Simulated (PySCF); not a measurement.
# Computed properties of C3H4ClNSi, SMILES Cl[Si@@H]1N=CC=C1

C3H4ClNSi, SMILES [Si@@H]1(C=CC=N1)Cl. Coordinates come from a B3LYP-D3(BJ)/def2-SVP optimisation. The structure was generated by enumeration; whether it is a known compound was not checked. Other conformers were not sampled. All values are computed for the isolated molecule unless a solvent is named; none is compared with measurement here.

**Structure.** All 24 harmonic modes at B3LYP-D3(BJ)/def2-SVP (PySCF) are real, so it is a minimum. With heavy atoms numbered as in [Cl:1][Si@H:2]1[CH:3]=[CH:4][CH:5]=[N:6]1, the shortest bond between them is C5–N6 at 1.281 Å and the longest Cl1–Si2 at 2.069 Å.

**Vibrations.** The strongest infrared lines (harmonic, unscaled, degenerate partners summed) lie at 828 cm⁻¹ (213 km/mol, H 77 %, Si 12 %, C 9 %), 2271 cm⁻¹ (95 km/mol, H 97 %), 586 cm⁻¹ (83 km/mol, Si 48 %, Cl 23 %, N 11 %, C 11 %). The softest mode is at 114 cm⁻¹ and the zero-point energy is 40.5 kcal/mol.

**Electronic structure.** HF/def2-TZVP (PySCF) places the frontier levels at -10.26 and 1.41 eV, a gap of 11.67 eV, and gives a dipole moment of 3.38 D and a mean polarisability of 68.3 bohr³. PBE/def2-TZVP (PySCF) at the same geometry gives -6.21 and -3.31 eV, so its gap is 8.77 eV narrower. An orbital gap is neither the optical nor the fundamental gap.

**Excitations.** TDA-PBE0/def2-SVPD (PySCF) has S1 at 3.57 eV (347 nm, f = 0.001, dark); the most intense of the 10 singlets computed lies at 6.89 eV (f = 0.08). T1 (TDA) is at 2.96 eV, 0.61 eV under S1. TDA-PBE/def2-SVPD (PySCF) puts S1 at 3.08 eV. With TDA-PBE0 no vertical singlet excitation falls in the visible range (under 3.1 eV); with TDA-PBE S1 lies just inside its edge.

**NMR.** GIAO shifts at HF/pcSseg-1 (PySCF) (non-relativistic, atoms alike by connectivity averaged): ¹³C from 154.4 to 187.0 ppm against TMS; ¹H from 5.3 to 8.9 ppm against TMS; ²⁹Si at 5.6 ppm against TMS. Without spin–orbit terms, shifts of atoms bonded to Cl or Br come out too high.
